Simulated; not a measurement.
One composition, many first guesses: CH7ClSi2, drawn as C[SiH2][SiH2]Cl. Multiplicity 1 throughout.

Atoms are numbered as in this geometry, which each start damages in one way:

```xyz
11

C     -1.5114    -0.7074     0.0185
Si    -0.3905     0.7624    -0.2381
Si     1.7068     0.1853     0.2643
Cl     2.3007    -1.4014    -0.9653
H     -1.4574    -1.0325     1.0777
H     -2.5547    -0.4238    -0.2293
H     -1.1870    -1.5386    -0.6407
H     -0.4568     1.1893    -1.6434
H     -0.8187     1.8652     0.6348
H      1.7721    -0.2341     1.6721
H      2.5969     1.3357     0.0494
```
Charge 0, spin multiplicity 1.

Level of theory: B3LYP (VWN5)/def2-TZVP, restricted.

|  | start | first stationary point | final structure | point group | ΔE (kcal/mol) |
|---|---|---|---|---|---|
| A | H9 moved onto Si3 | minimum | same bonds | C1 | 0.0 |
| B | positions of C1 and Si3 exchanged | minimum | [SiH3][SiH2]CCl | C1 | 39.5 |
| C | all coordinates scaled by 1.40 | minimum | same bonds | C1 | 0.0 |
| D | all coordinates scaled by 0.85 | minimum | same bonds | C1 | 0.0 |
| E | all coordinates scaled by 1.20 | minimum | same bonds | C1 | 0.0 |

ΔE is the electronic energy of the final structure above the lowest one found. Bonds are judged by distance (1.2 times the sum of covalent radii, 1.32 for bridging hydrogen, 1.5 where pieces are held stiffly; atoms across a flat four-ring of two O, N, S or halogen bridges, and doubly bridged s-block atoms, are not joined). These are local relaxations, not a global search.
